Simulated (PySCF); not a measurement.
One of the candidates below gave these computed data.

All candidates are C5H9FO2.

* NMR, other nuclei: isotropic shieldings of nuclei other than C and H, by class: 273 (2 O), 362 (1 F) ppm [GIAO PBE0/pcSseg-1]
* Polarisability: 67.0 au [PBE0/def2-SVPD]
* UV, strongest line: among the 6 lowest singlet transitions: S2 at 7.57 eV (164 nm, f = 0.050) [TDDFT PBE0/def2-SVPD]
* Dipole: 3.40 D [PBE0/def2-SVPD]
* 1H NMR: chemical shifts (computed TMS as zero) by class: 5.33 (1 H), 4.69 (1 H), 4.35 (2 H), 3.49 (2 H), 0.99 (3 H) ppm [GIAO PBE0/pcSseg-1]
* 13C NMR: chemical shifts (computed TMS as zero) by class: 96.4 (1 C), 89.4 (1 C), 76.7 (2 C), 22.2 (1 C) ppm [GIAO PBE0/pcSseg-1]
* Rotational structure: rotational constants A, B, C: 3.357, 1.827, 1.595 GHz [GFN2-xTB]
* UV, first state: lowest singlet excitation: 7.21 eV (172 nm, f = 0.003) [TDDFT PBE0/def2-SVPD]

Gas-phase values; electronic properties from PySCF, density fitting. Levels stand in brackets. The structure is a single GFN2-xTB conformer in the gas phase; no vibrational or solvent corrections. NMR classes are plain means over equivalent atoms (diastereotopic ones count apart unless rotation or inversion swaps them), as if these changed places fast.

Question: Which candidate is it?
A. `F[C@H]1CCOCOC1`
B. `CC[C@@H](OC)C(=O)F`
C. `CC1(F)COCOC1`

Answer: C. It is `CC1(F)COCOC1`. Numbering: `[CH3:1][C:2]1([F:3])[CH2:4][O:5][CH2:6][O:7][CH2:8]1`. Its formula, C5H9FO2, gives 1 degree of unsaturation: 1 ring and 0 π bonds in the structure found. 5 carbons fall into 4 classes; from least to most shielded: sp3 carbon bearing two oxygens [C6] (96.4 ppm), sp3 C–F carbon [C2] (89.4 ppm), ring sp3 carbon bound to oxygen [C4/C8] (76.7 ppm, 2 C), methyl carbon [C1] (22.2 ppm). Hydrogen classes from least to most shielded: 1 H on an sp3 carbon bearing two oxygens, C6 (5.33 ppm), 1 H on an sp3 carbon bearing two oxygens, C6 (4.69 ppm), 2 H on 2 like atoms (sp3 carbon bound to oxygen), C4/C8 (4.35 ppm), 2 H on 2 like atoms (sp3 carbon bound to oxygen), C4/C8 (3.49 ppm), 3 H on a methyl carbon, C1 (0.99 ppm, a mean of values up to 0.8 ppm apart in this geometry). The other shieldings belong to: 273 ppm, cyclic ether oxygen [O5/O7]; 362 ppm, alkyl fluorine [F3]. The optimised geometry has point group Cs and is an asymmetric top.

The others, at the same levels:
- `CC[C@@H](OC)C(=O)F` fails: it has 5 carbon classes against 4; its computed 13C shifts are 171.3 (1 C), 83.3 (1 C), 59.5 (1 C), 32.0 (1 C), 14.0 (1 C) ppm, 1H shifts are 3.66 (3 H), 3.50 (1 H), 1.94 (1 H), 1.78 (1 H), 1.22 (3 H) ppm and rotational constant A is 2.307 GHz (against 3.357 GHz).
- `F[C@H]1CCOCOC1` fails: it has 5 carbon classes against 4; its computed 13C shifts are 106.4 (1 C), 95.9 (1 C), 80.7 (1 C), 68.6 (1 C), 42.4 (1 C) ppm, 1H shifts are 5.59 (1 H), 5.24 (1 H), 4.87 (1 H), 4.56 (1 H), 4.17 (1 H), 3.83 (1 H), 3.76 (1 H), 2.27 (1 H), 2.09 (1 H) ppm and rotational constant A is 3.172 GHz (against 3.357 GHz).

Each candidate is one conformer, not necessarily the lowest. Dipoles, sizes and rotational constants follow the conformer. The torsions of the flexible species, by atom-mapped SMILES:
- `[CH3:1][CH2:2][C@@H:3]([O:4][CH3:5])[C:6](=[O:7])[F:8]`: C1–C2–C3–O4 67°, C2–C3–O4–C5 -169°, C2–C3–C6–O7 -110°

The conformers of `CC1(F)COCOC1` and `F[C@H]1CCOCOC1` aren't listed.

Time and hardware: 6 timed runs behind this (inputs of 17 atoms) took 31 s to 2 min of wall time each (median 61 s), on one thread of various Arm Neoverse and Intel Xeon processors (where recorded). Of these: TDDFT PBE0/def2-SVPD, 47 s; PBE0/pcSseg-1 NMR shielding (3 runs), 31 to 96 s each. This isn't a like-for-like benchmark. Some hosts were shared with other jobs.
